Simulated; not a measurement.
Nudged elastic band run: C$_{2}$H$_{5}$ClOSi

Input file:

```yaml
crystal:
  periodic: [false, false, false]
  atoms:
    - { symbol: O, position_ang: [-1.822212, -0.053176, 1.089342] }
    - { symbol: C, position_ang: [-1.193128, 0.831701, 0.546452] }
    - { symbol: C, position_ang: [0.244805, 0.652903, 0.09073] }
    - { symbol: Si, position_ang: [0.661571, -1.178563, -0.331926] }
    - { symbol: Cl, position_ang: [0.582931, 1.732947, -1.320794] }
    - { symbol: H, position_ang: [-1.632009, 1.853629, 0.343396] }
    - { symbol: H, position_ang: [0.904113, 0.992267, 0.921862] }
    - { symbol: H, position_ang: [-0.331811, -1.669781, -1.34107] }
    - { symbol: H, position_ang: [0.621929, -2.015494, 0.912879] }
    - { symbol: H, position_ang: [2.047012, -1.197734, -0.907869] }
magnetization:
  spin_polarized: true
basis:
  gaussian: { orbitals: def2-SVP }
hamiltonian:
  xc: pbe
  dispersion: d4
neb:
  order_check: false
  images: 7
  f_tol: 0.05
  max_iterations: 55
  final_atoms:
    - { symbol: O, position_ang: [-1.43006391, 0.76490501, 1.30052319] }
    - { symbol: C, position_ang: [-1.12806352, 0.91704705, 0.01328547] }
    - { symbol: C, position_ang: [0.33471786, 0.7588599, -0.11198427] }
    - { symbol: Si, position_ang: [0.6271568, -1.13882003, -0.38973648] }
    - { symbol: Cl, position_ang: [0.99476612, 1.55859068, -1.59230333] }
    - { symbol: H, position_ang: [-2.40564455, 0.80312849, 1.3700392] }
    - { symbol: H, position_ang: [0.94354563, 1.07696469, 0.76667577] }
    - { symbol: H, position_ang: [-0.11173977, -1.58476844, -1.61261958] }
    - { symbol: H, position_ang: [0.15187198, -1.89384052, 0.82094007] }
    - { symbol: H, position_ang: [2.10665436, -1.31336785, -0.56181802] }
  initial_path:
    images:
      - { positions_ang: [[-1.822212, -0.053176, 1.089342], [-1.193128, 0.831701, 0.546452], [0.244805, 0.652903, 0.09073], [0.661571, -1.178563, -0.331926], [0.582931, 1.732947, -1.320794], [-1.632009, 1.853629, 0.343396], [0.904113, 0.992267, 0.921862], [-0.331811, -1.669781, -1.34107], [0.621929, -2.015494, 0.912879], [2.047012, -1.197734, -0.907869]] }
      - { positions_ang: [[-1.82762633, 0.01606306, 1.04540561], [-1.15640805, 0.88446936, 0.52392325], [0.26195094, 0.65385245, 0.06975354], [0.67512022, -1.16454847, -0.3355804], [0.61544583, 1.69955544, -1.35834238], [-1.76120799, 1.75434477, 0.49050649], [0.94346913, 0.99673405, 0.8907229], [-0.30086108, -1.65946435, -1.36239577], [0.58655238, -1.99961955, 0.91239862], [2.04676594, -1.23268776, -0.87338986]] }
      - { positions_ang: [[-1.83304065, 0.08530213, 1.00146922], [-1.11968809, 0.93723773, 0.5013945], [0.27909688, 0.65480189, 0.04877708], [0.68866945, -1.15053393, -0.3392348], [0.64796065, 1.66616388, -1.39589076], [-1.89040698, 1.65506053, 0.63761697], [0.98282527, 1.00120109, 0.8595838], [-0.26991116, -1.64914771, -1.38372154], [0.55117576, -1.9837451, 0.91191824], [2.04651988, -1.26764152, -0.83891072]] }
      - { positions_ang: [[-1.83845498, 0.15454119, 0.95753283], [-1.08296814, 0.99000609, 0.47886575], [0.29624282, 0.65575134, 0.02780062], [0.70221867, -1.1365194, -0.34288919], [0.68047548, 1.63277231, -1.43343914], [-2.01960597, 1.5557763, 0.78472746], [1.0221814, 1.00566814, 0.8284447], [-0.23896124, -1.63883106, -1.40504732], [0.51579914, -1.96787065, 0.91143786], [2.04627382, -1.30259528, -0.80443158]] }
      - { positions_ang: [[-1.8438693, 0.22378026, 0.91359644], [-1.04624819, 1.04277446, 0.456337], [0.31338876, 0.65670078, 0.00682416], [0.7157679, -1.12250486, -0.34654359], [0.7129903, 1.59938075, -1.47098751], [-2.14880496, 1.45649207, 0.93183795], [1.06153753, 1.01013519, 0.7973056], [-0.20801132, -1.62851441, -1.42637309], [0.48042252, -1.9519962, 0.91095749], [2.04602776, -1.33754904, -0.76995243]] }
      - { positions_ang: [[-1.74041795, 0.35906145, 1.01032813], [-1.06670202, 1.01134261, 0.34557412], [0.31872104, 0.68224056, -0.02287795], [0.69361512, -1.12658365, -0.35734181], [0.78343425, 1.58918324, -1.50131647], [-2.21301486, 1.29315117, 1.04138826], [1.03203956, 1.02684256, 0.78964814], [-0.18394343, -1.61757792, -1.47293471], [0.39828488, -1.93745728, 0.88845313], [2.06118441, -1.33150374, -0.71791883]] }
      - { positions_ang: [[-1.63696661, 0.49434264, 1.10705981], [-1.08715585, 0.97991076, 0.23481123], [0.32405331, 0.70778034, -0.05258006], [0.67146235, -1.13066244, -0.36814004], [0.85387821, 1.57898572, -1.53164542], [-2.27722476, 1.12981028, 1.15093858], [1.00254158, 1.04354994, 0.78199068], [-0.15987554, -1.60664143, -1.51949634], [0.31614725, -1.92291836, 0.86594878], [2.07634106, -1.32545844, -0.66588523]] }
      - { positions_ang: [[-1.53351526, 0.62962382, 1.2037915], [-1.10760968, 0.9484789, 0.12404835], [0.32938558, 0.73332012, -0.08228217], [0.64930958, -1.13474124, -0.37893826], [0.92432216, 1.5687882, -1.56197438], [-2.34143465, 0.96646939, 1.26048889], [0.9730436, 1.06025731, 0.77433323], [-0.13580765, -1.59570493, -1.56605796], [0.23400961, -1.90837944, 0.84344442], [2.09149771, -1.31941314, -0.61385162]] }
      - { positions_ang: [[-1.43006391, 0.76490501, 1.30052319], [-1.12806352, 0.91704705, 0.01328547], [0.33471786, 0.7588599, -0.11198427], [0.6271568, -1.13882003, -0.38973648], [0.99476612, 1.55859068, -1.59230333], [-2.40564455, 0.80312849, 1.3700392], [0.94354563, 1.07696469, 0.76667577], [-0.11173977, -1.58476844, -1.61261958], [0.15187198, -1.89384052, 0.82094007], [2.10665436, -1.31336785, -0.56181802]] }
```

Run as:

```bash
$ dft run input.yaml --threads 2 --pin off --max-ram 3072MiB --backend cpu --events-out ev --progress --plain --runs-dir out
```

Output, in part (warnings, iteration lines, the closing report on the highest movable image, with atoms numbered from 0):

```
NEB end point (image 0): max|allowed force component| = 1.205e-2 eV/Å (the criterion of neb.relax_end_points is 1.000e-2)
NEB end point (image 8): max|allowed force component| = 8.513e-3 eV/Å (the criterion of neb.relax_end_points is 1.000e-2)
NEB iter   1: max|band force component| = 1.229e1 eV/Å  barrier→ = 4.6706 eV  barrier← = 2.3952 eV  Δτ_max = 0.1945 Å  (352 SCF iters)
NEB iter   2: max|band force component| = 2.901e0 eV/Å  barrier→ = 3.4313 eV  barrier← = 1.1559 eV  Δτ_max = 0.1968 Å  (260 SCF iters)
NEB iter   3: max|band force component| = 1.006e0 eV/Å  barrier→ = 3.2881 eV  barrier← = 1.0128 eV  Δτ_max = 0.1989 Å  (255 SCF iters)
NEB iter   4: max|band force component| = 1.807e0 eV/Å  barrier→ = 3.3724 eV  barrier← = 1.0970 eV  Δτ_max = 0.0818 Å  (249 SCF iters)
NEB iter   5: max|band force component| = 8.387e-1 eV/Å  barrier→ = 3.2617 eV  barrier← = 0.9863 eV  Δτ_max = 0.0524 Å  (235 SCF iters)
NEB iter   6: max|band force component| = 1.255e0 eV/Å  barrier→ = 3.1293 eV  barrier← = 0.8539 eV  CI = image 5  Δτ_max = 0.1017 Å  (236 SCF iters)
NEB iter   7: max|band force component| = 8.467e-1 eV/Å  barrier→ = 3.4082 eV  barrier← = 1.1329 eV  CI = image 5  Δτ_max = 0.1407 Å  (234 SCF iters)
NEB iter   8: max|band force component| = 1.854e0 eV/Å  barrier→ = 3.4565 eV  barrier← = 1.1811 eV  CI = image 5  Δτ_max = 0.0698 Å  (236 SCF iters)
NEB iter   9: max|band force component| = 4.471e-1 eV/Å  barrier→ = 3.4493 eV  barrier← = 1.1739 eV  CI = image 5  Δτ_max = 0.0793 Å  (240 SCF iters)
NEB iter  10: max|band force component| = 2.346e-1 eV/Å  barrier→ = 3.4549 eV  barrier← = 1.1796 eV  CI = image 5  Δτ_max = 0.0591 Å  (233 SCF iters)
NEB iter  11: max|band force component| = 1.188e-1 eV/Å  barrier→ = 3.4499 eV  barrier← = 1.1745 eV  CI = image 5  Δτ_max = 0.1393 Å  (225 SCF iters)
NEB iter  12: max|band force component| = 1.117e0 eV/Å  barrier→ = 3.4359 eV  barrier← = 1.1605 eV  CI = image 5  Δτ_max = 0.0704 Å  (241 SCF iters)
NEB iter  13: max|band force component| = 7.213e-1 eV/Å  barrier→ = 3.4290 eV  barrier← = 1.1537 eV  CI = image 5  Δτ_max = 0.0704 Å  (231 SCF iters)
NEB iter  14: max|band force component| = 6.240e-1 eV/Å  barrier→ = 3.4230 eV  barrier← = 1.1476 eV  CI = image 5  Δτ_max = 0.1392 Å  (234 SCF iters)
NEB iter  15: max|band force component| = 6.564e-1 eV/Å  barrier→ = 3.4168 eV  barrier← = 1.1414 eV  CI = image 5  Δτ_max = 0.1393 Å  (243 SCF iters)
NEB iter  16: max|band force component| = 3.255e-1 eV/Å  barrier→ = 3.4160 eV  barrier← = 1.1406 eV  CI = image 5  Δτ_max = 0.0942 Å  (231 SCF iters)
NEB iter  17: max|band force component| = 1.800e-1 eV/Å  barrier→ = 3.4159 eV  barrier← = 1.1405 eV  CI = image 5  Δτ_max = 0.0875 Å  (234 SCF iters)
NEB iter  18: max|band force component| = 1.244e-1 eV/Å  barrier→ = 3.4158 eV  barrier← = 1.1404 eV  CI = image 5  Δτ_max = 0.0878 Å  (217 SCF iters)
NEB iter  19: max|band force component| = 1.128e-1 eV/Å  barrier→ = 3.4158 eV  barrier← = 1.1404 eV  CI = image 5  Δτ_max = 0.1422 Å  (218 SCF iters)
NEB iter  20: max|band force component| = 1.994e0 eV/Å  barrier→ = 3.4158 eV  barrier← = 1.1404 eV  CI = image 5  Δτ_max = 0.0645 Å  (215 SCF iters)
NEB iter  21: max|band force component| = 7.544e-1 eV/Å  barrier→ = 3.4158 eV  barrier← = 1.1404 eV  CI = image 5  Δτ_max = 0.1224 Å  (211 SCF iters)
NEB iter  22: max|band force component| = 1.422e-1 eV/Å  barrier→ = 3.4158 eV  barrier← = 1.1404 eV  CI = image 5  Δτ_max = 0.0361 Å  (215 SCF iters)
NEB iter  23: max|band force component| = 5.357e-2 eV/Å  barrier→ = 3.4158 eV  barrier← = 1.1404 eV  CI = image 5  Δτ_max = 0.0052 Å  (191 SCF iters)
NEB iter  24: max|band force component| = 2.329e-2 eV/Å  barrier→ = 3.4158 eV  barrier← = 1.1404 eV  CI = image 5  Δτ_max = 0.0000 Å  (431 SCF iters)
Total energy: -24575.18465741 eV, -903.1213785014 hartree
Atom 0 at    -1.460435     0.703231     1.526765 Å, force     0.000158    -0.000031     0.000351 eV/Å
Atom 1 at    -1.105448     0.916697     0.267726 Å, force     0.000090    -0.000007    -0.000229 eV/Å
Atom 2 at     0.332198     0.722122    -0.038585 Å, force    -0.000038     0.000713    -0.000609 eV/Å
Atom 3 at     0.632100    -1.159224    -0.389052 Å, force    -0.000018    -0.000222     0.000007 eV/Å
Atom 4 at     0.870012     1.619459    -1.504839 Å, force    -0.000152    -0.000330     0.000491 eV/Å
Atom 5 at    -2.291462     0.957038     0.729413 Å, force     0.000031    -0.000067    -0.000083 eV/Å
Atom 6 at     0.962734     1.017063     0.832523 Å, force    -0.000066    -0.000111     0.000070 eV/Å
Atom 7 at    -0.210514    -1.568470    -1.558005 Å, force    -0.000017    -0.000004    -0.000063 eV/Å
Atom 8 at     0.262724    -1.948159     0.834737 Å, force    -0.000018     0.000059    -0.000046 eV/Å
Atom 9 at     2.091292    -1.311059    -0.697681 Å, force     0.000031     0.000000     0.000111 eV/Å
Dipole moment:     0.066995    -0.192585     0.107163 e Å
```

The run converged. A structure lower than the first end lies on the path between it and the top, so the climb from that side starts below the end, which may itself be a saddle point or a shallow side well. Neighbouring images differ by up to 2.4 eV, so the band resolves the path poorly. A vibrational analysis at the climbing image gives one clearly imaginary mode, 1793i cm⁻¹: a first-order saddle point. The orbitals stay closed-shell, which can raise the energy where a bond breaks towards radicals; this wasn't checked here.

Final band (atoms are numbered from 1 in the order of the input):

```tsv
image	path coordinate (Å)	energy (kJ/mol)	C2–H6 (Å)	O1–H6 (Å)
0	0.00	0.0	1.13	2.06
1	0.57	0.0	1.13	2.06
2	1.15	-0.9	1.13	2.06
3	1.72	2.1	1.13	2.04
4	2.29	96.6	1.11	1.75
5	2.86	329.6	1.27	1.18
6	3.19	266.2	1.56	0.99
7	3.51	223.0	1.81	0.98
8	3.84	219.5	1.87	0.98
```

Time of the run: 6.8 min on 2 threads of AMD EPYC 7R43 64-Core Processor (Zen 3), with other jobs on the host, peak memory 0.18 GiB.
